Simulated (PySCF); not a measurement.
F4V (SMILES [F][V+]([F])([F])[F]), charge +1, singlet, at a GFN2-xTB geometry (such geometries of metal compounds can be far from the true shape) (the multiplicity is a formal guess).

PySCF was given this input:
```python
from pyscf import gto, scf, dft

mol = gto.Mole()
mol.atom = '''
    V    -0.00000000   -0.00000000   -0.00000000
    F     1.05787016    0.73619422   -0.92212232
    F     0.75522470   -0.97142821    0.99867095
    F    -0.99429019   -0.84029363   -0.90370040
    F    -0.81880467    1.07552761    0.82715177
'''
mol.basis = 'cc-pvdz'
mol.charge = 1
mol.verbose = 4
mol.build()

mf = dft.RKS(mol)
mf.xc = 'lda,vwn'
mf = mf.density_fit(auxbasis='def2-universal-jkfit')
mf.kernel()
mf.analyze()
```

### Question
Estimate the total energy that PySCF with DF-SVWN5/cc-pVDZ returns for this input.

### Answer
-1338.6446 Eh

### Question
What is the computed HOMO energy (DF-SVWN5/cc-pVDZ)?

### Answer
-18.76 eV

### Question
What HOMO-LUMO gap does DF-SVWN5/cc-pVDZ give?

### Answer
5.75 eV

### Question
Predict the number of basis functions from DF-SVWN5/cc-pVDZ.

### Answer
99

### Question
Estimate the nuclear repulsion energy that DF-SVWN5/cc-pVDZ returns for this input.

### Answer
375.8668 Eh
